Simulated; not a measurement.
Reaction (substitution at a C–C bond): `CCC(O)=S` + `[OH][AlH][I]` → `CC[O][AlH][I]` + `OC=S`

Isolated molecules relaxed with PBE0-D4/def2-TZVP; ΔE leaves out vibrations. CBS: MP2 limit from def2 TZ/QZ plus the TZ coupled-cluster correction, frozen cores. This one scheme is used for every species. DFT in def2-TZVPP. B3LYP here is the variant with VWN-RPA as its local correlation; programs differ in this. Elements past krypton have def2 core potentials. For I outer-core shells are correlated without core-valence functions, which leaves a few kJ/mol of doubt a bond. Each species was taken in one conformer, which may not be the lowest.

`CCC(O)=S`:

Z-matrix (Å, degrees):
```
C
C 1 1.527
H 1 1.091 2 110.1
H 1 1.091 2 110.6 3 -119.6
H 1 1.094 2 112.8 3 119.6
C 2 1.502 1 112.8 3 178.2
H 2 1.088 1 110.4 3 57.3
H 2 1.098 1 109.9 3 -61.0
S 6 1.619 2 124.6 1 -116.9
O 6 1.337 2 114.9 1 62.5
H 10 0.966 6 110.1 2 -0.1
```

`[OH][AlH][I]`:

Z-matrix (Å, degrees):
```
Al
O 1 1.685
I 1 2.473 2 119.5
H 1 1.566 2 119.0 3 180.0
H 2 0.956 1 123.8 3 -0.0
```

`CC[O][AlH][I]`:

Z-matrix (Å, degrees):
```
C
C 1 1.511
H 1 1.093 2 110.8
H 1 1.093 2 110.4 3 119.8
H 1 1.092 2 110.6 3 -120.2
O 2 1.406 1 111.0 3 63.2
H 2 1.098 1 109.9 3 -59.5
H 2 1.096 1 110.0 3 -177.4
Al 6 1.675 2 135.9 1 -103.9
I 9 2.474 6 118.2 2 -1.6
H 9 1.566 6 119.7 2 178.6
```

`OC=S`:

```xyz
5

O     0.331    0.752   -0.582
C    -0.029   -0.177    0.301
S     0.429   -0.173    1.840
H    -0.056    0.555   -1.444
H    -0.675   -0.957   -0.114
```

```json
{"level": "PBE-D4", "ΔE (kcal/mol)": "14.8", "difference from CCSD(T)/CBS": "-1.4"}
{"level": "r2SCAN-D4", "ΔE (kcal/mol)": "15.6", "difference from CCSD(T)/CBS": "-0.6"}
{"level": "ωB97X-V", "ΔE (kcal/mol)": "15.0", "difference from CCSD(T)/CBS": "-1.2"}
{"level": "ωB97M-V", "ΔE (kcal/mol)": "15.6", "difference from CCSD(T)/CBS": "-0.6"}
{"level": "r2SCAN", "ΔE (kcal/mol)": "15.6", "difference from CCSD(T)/CBS": "-0.6"}
{"level": "B3LYP", "ΔE (kcal/mol)": "13.3", "difference from CCSD(T)/CBS": "-2.9"}
{"level": "CCSD/def2-TZVPP", "ΔE (kcal/mol)": "15.3", "difference from CCSD(T)/CBS": "-0.9"}
{"level": "CCSD(T)/def2-TZVPP", "ΔE (kcal/mol)": "15.5", "difference from CCSD(T)/CBS": "-0.7"}
{"level": "MP2/CBS(def2)", "ΔE (kcal/mol)": "17.9", "difference from CCSD(T)/CBS": "1.7"}
{"level": "CCSD/CBS(def2)", "ΔE (kcal/mol)": "15.9", "difference from CCSD(T)/CBS": "-0.3"}
{"level": "CCSD(T)/CBS", "ΔE (kcal/mol)": "16.2", "difference from CCSD(T)/CBS": "0"}
```

Largest T1 diagnostic among the species: 0.018.

In def2-TZVPP, CCSD(T) changes the Hartree–Fock value by +2.3 kcal/mol (the triples alone add +0.3 kcal/mol) and MP2 changes it by +4.0 kcal/mol. From PBE to PBE0 (25 % exact exchange), in def2-TZVPP and without D4, ΔE moves by +0.9 kcal/mol.

CCSD(T)/CBS has its own doubt, a few kJ/mol and more with outer-core shells, so smaller differences from it don't rank the levels.

Wall-clock times of runs on species here (5 to 11 atoms): PBE-D4/def2-TZVPP single point (4 runs), 1.3 to 7.5 s each on 2 to 4 threads; B97M-V/def2-TZVPP single point (2 runs), 3.3 to 4.1 s each on 2 threads; r2SCAN-D4/def2-TZVPP single point (4 runs), 2.2 to 12 s each on 2 to 4 threads; wB97M-V/def2-TZVPP single point (4 runs), 4.5 to 30 s each on 2 to 4 threads; PBE0-D4/def2-TZVP vibrational analysis (2 runs), 22 to 38 s each on 2 threads; CCSD(T)/def2-TZVPP single point (4 runs), 5 s to 7.2 min each on 2 to 4 threads. They ran on various AMD EPYC, Arm Neoverse and Intel Xeon processors. The hosts were shared, and the program was a development build.
